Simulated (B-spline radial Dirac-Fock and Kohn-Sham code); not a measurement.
Z = 92 (uranium), transition energy 500 keV. These are calculated numbers from a radial atomic solver; the model is a Dirac-Hartree-Slater potential of the neutral atom with a Latter tail (no hole, which puts coefficients of high multipoles low close above an edge), finite nucleus with surface currents. Subshells that would emit electrons below 1 keV are left out.

Question: A pure transition shows α(K) = 0.496, L1/L2 = 5.99 and L1/L3 = 25.4. What is its multipolarity?
A. M3
B. E2
C. E1
D. M1
E. M2
F. E3
G. M4
H. E4

Answer: E. For comparison, α(K), L1/L2, L1/L3 are E1 0.0109, 5.16, 9.40; E2 0.0288, 0.772, 2.78; E3 0.0720, 0.389, 2.05; E4 0.169, 0.283, 1.74; M1 0.199, 7.83, 207; M3 1.01, 4.37, 5.78; M4 2.03, 3.40, 2.44.
